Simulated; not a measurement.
All-electron atom: Es70+ in [Ar] 3d10 4s1.

All-electron calculation, Dirac Kohn-Sham, PBE, spin-unpolarised, spherical densities, finite nucleus; Fermi nuclear charge, rms radius 5.85 fm (estimated from 0.836 A^(1/3) + 0.57 fm). Program: a radial shooting solver on a logarithmic mesh with Libxc functionals.

Energy parts (hartree):
total: -29347.8334
kinetic: 38521.3380
electron-nucleus: -71699.6491
Hartree: 4193.1403
exchange-correlation: -362.6626

Orbitals (lengths in bohr, moments of r in powers of bohr):
orbital,occ.,eigenvalue (hartree),<r^4>,small-component weight
1s1/2,2,-5270.084,1.314e-07,1.51e-01
2s1/2,2,-1151.663,0.00001692,3.64e-02
2p1/2,2,-1121.636,9.388e-06,3.66e-02
2p3/2,4,-916.4796,0.00002020,3.00e-02
3s1/2,2,-415.9931,0.0005548,1.31e-02
3p1/2,2,-402.5306,0.0004576,1.31e-02
3p3/2,4,-352.0732,0.0007704,1.12e-02
3d3/2,4,-331.7532,0.0004639,1.10e-02
3d5/2,6,-321.7616,0.0005350,1.06e-02
4s1/2,1,-208.3399,0.007377,6.19e-03
4p1/2,0,-202.3848,0.006940,6.12e-03
4p3/2,0,-184.2387,0.01011,5.50e-03
5s1/2,0,-124.9846,0.05307,3.63e-03

The highest occupied level is 4s1/2 at -5669.2 eV. For comparison, the ionisation energy in NIST's Atomic Spectra Database is 5690 eV (theoretical). In exact Kohn-Sham theory the highest level is minus the ionisation energy, but local and semilocal functionals leave it too shallow, through self-interaction and a potential that decays too fast; potentials with the right tail come closer.

Beside tabulated values, note that spin-unpolarised runs miss the spin-polarisation part of the exchange energy of open shells.

Timing: the run behind this took 0.08 s of wall time on one thread (processor not recorded).
